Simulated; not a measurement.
Harmonic frequencies (cm⁻¹) at PBE0-D4/def2-TZVP from the program: 118, 206, 250, 411, 498, 787, 808, 921, 2300.

(1) Which molecule is it?
A. `F[Si]([SiH3])(Cl)Cl`
B. `N#C[Si](Cl)(C#N)C#N`
C. `[SeH][SiH]([SeH])[SeH]`
D. `F[SiH](Br)Br`

Answers

(1) D.

Wall-clock times of runs on species here: PBE0-D4/def2-TZVP vibrational analysis (4 runs), 58 s to 3.4 min each. They ran on 4 threads of Arm Neoverse V2 or Intel Xeon Platinum 8375C (where recorded). Some shared hosts; development build.
